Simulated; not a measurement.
A set of 12 reactions (redistribution), with CCSD(T)/CBS values in kJ/mol:

```json
{"reaction": "`[CH3][Al]([CH3])[SeH]` + `[NH2][GeH2][OH]` → `[OH][GeH2][SeH]` + `[CH3][Al]([CH3])[NH2]`", "ΔE": "-20.1"}
{"reaction": "`O[SiH](I)CF` + `[Br][AlH][Br]` → `FC[SiH2]I` + `[OH][Al]([Br])[Br]`", "ΔE": "-31.4"}
{"reaction": "`O[SiH2][GeH2][F]` + `FBN[SiH3]` → `F[BH][GeH2][F]` + `O[SiH2]N[SiH3]`", "ΔE": "83.4"}
{"reaction": "`[OH][Al]([SH])[O][SiH3]` + `CB(O[SiH3])O[SiH3]` → `[OH][Al]([O][SiH3])[O][SiH3]` + `CB(S)O[SiH3]`", "ΔE": "12.8"}
{"reaction": "`[F][Sn]([F])([Cl])[Br]` + `ClBBr` → `[F][Sn]([F])([Cl])[Cl]` + `BrBBr`", "ΔE": "25.0"}
{"reaction": "`OC(F)[SiH2]S` + `OCS[SiH3]` → `OCS[SiH2]S` + `OC(F)[SiH3]`", "ΔE": "-3.7"}
{"reaction": "`C[O][GaH][SH]` + `C[O][Ga]([CH3])[NH2]` → `C[O][Ga]([SH])[O]C` + `[CH3][GaH][NH2]`", "ΔE": "10.9"}
{"reaction": "`O[SiH](F)[SiH2]F` + `[NH]=[Nb]([NH2])([NH2])[OH]` → `N[SiH](F)[SiH2]F` + `[NH]=[Nb]([NH2])([OH])[OH]`", "ΔE": "-15.8"}
{"reaction": "`NCBBr` + `[NH2][InH][NH2]` → `NBBr` + `N[CH2][InH][NH2]`", "ΔE": "-81.3"}
{"reaction": "`C[SiH2]B(F)Cl` + `BP[SiH](C)F` → `BPB(F)Cl` + `C[SiH2][SiH](C)F`", "ΔE": "-1.8"}
{"reaction": "`B[AsH2]` + `C=CSC[SiH3]` → `[SiH3]C[AsH2]` + `BSC=C`", "ΔE": "-105.8"}
{"reaction": "`[SiH3][SiH2][SeH]` + `CCB(O)S` → `OB(S)[SiH2][SiH3]` + `CC[SeH]`", "ΔE": "118.2"}
```

Calculated with an electronic-structure code (gas phase, PBE0-D4/def2-TZVP geometries, no zero-point term in ΔE). CBS: MP2 limit from def2 TZ/QZ plus the TZ coupled-cluster correction, frozen cores. DFT in def2-TZVPP. B3LYP here is the variant with VWN-RPA as its local correlation; programs differ in this. Elements past krypton have def2 core potentials. For As, Br, Ga, Ge, I, In, Nb, Se, Sn outer-core shells are correlated without core-valence functions, which leaves a few kJ/mol of doubt a bond. Scalar relativity is left out up to krypton. Each species was taken in one conformer, which may not be the lowest.

(1) Give the mean, mean absolute and largest difference (level minus CCSD(T)/CBS, kJ/mol) for: PBE-D4, r2SCAN-D4, PBE0-D4, B3LYP-D4, ωB97X-V, ωB97M-V, PBE, r2SCAN, PBE0, HF/def2-TZVPP, MP2/def2-TZVPP, CCSD(T)/def2-TZVPP, HF/def2-QZVPP, MP2/def2-QZVPP. (An estimate is asked.)

The largest T1 diagnostic in the set is 0.021, for `[NH]=[Nb]([NH2])([OH])[OH]` (customary mark 0.02).

CCSD(T)/CBS is a level of theory with its own doubt, and the functionals carry their triple-zeta basis error, so these figures describe this set and don't rank the functionals.

Answers

(1) The program gave:
```json
{"level": "PBE-D4", "mean": "-1.6", "mean absolute": "5.4", "largest": "-12.5"}
{"level": "r2SCAN-D4", "mean": "-0.8", "mean absolute": "3.5", "largest": "-9.4"}
{"level": "PBE0-D4", "mean": "-0.3", "mean absolute": "3.7", "largest": "9.4"}
{"level": "B3LYP-D4", "mean": "-1.8", "mean absolute": "4.0", "largest": "-11.6"}
{"level": "ωB97X-V", "mean": "-0.2", "mean absolute": "2.2", "largest": "-6.3"}
{"level": "ωB97M-V", "mean": "0.2", "mean absolute": "3.2", "largest": "-5.5"}
{"level": "PBE", "mean": "-1.9", "mean absolute": "5.4", "largest": "12.7"}
{"level": "r2SCAN", "mean": "-0.9", "mean absolute": "3.6", "largest": "9.4"}
{"level": "PBE0", "mean": "-0.5", "mean absolute": "3.8", "largest": "9.9"}
{"level": "HF/def2-TZVPP", "mean": "1.6", "mean absolute": "3.2", "largest": "10.8"}
{"level": "MP2/def2-TZVPP", "mean": "-2.0", "mean absolute": "2.3", "largest": "-5.8"}
{"level": "CCSD(T)/def2-TZVPP", "mean": "-1.8", "mean absolute": "2.0", "largest": "-5.0"}
{"level": "HF/def2-QZVPP", "mean": "1.5", "mean absolute": "3.1", "largest": "11.0"}
{"level": "MP2/def2-QZVPP", "mean": "-1.0", "mean absolute": "1.8", "largest": "-4.8"}
```

Wall-clock times of runs on species here (4 to 15 atoms): PBE-D4/def2-TZVPP single point (48 runs), 1 to 15 s each on 2 to 8 threads, plus one NVIDIA H100 GPU for 3 of the runs; B3LYP-D4/def2-TZVPP single point (48 runs), 1.6 to 8 s each on 2 to 8 threads, plus one NVIDIA H100 GPU for 3 of the runs; wB97X-V/def2-TZVPP single point (48 runs), 2.9 to 13 s each on 2 to 8 threads, plus one NVIDIA H100 GPU for 3 of the runs; wB97M-V/def2-TZVPP single point (48 runs), 3.4 to 20 s each on 2 to 8 threads, plus one NVIDIA H100 GPU for 3 of the runs; PBE0-D4/def2-TZVP relaxation (48 runs), 8 s to 2.5 min each on 2 to 8 threads, plus one NVIDIA H100 GPU for 3 of the runs; PBE0-D4/def2-TZVP vibrational analysis (34 runs), 21 s to 3.5 min each on 2 to 8 threads, plus one NVIDIA H100 GPU for one of the runs. They ran on various AMD EPYC, Arm Neoverse and Intel Xeon processors (where recorded). Some hosts and some GPUs were shared with other jobs. The program was a development build.
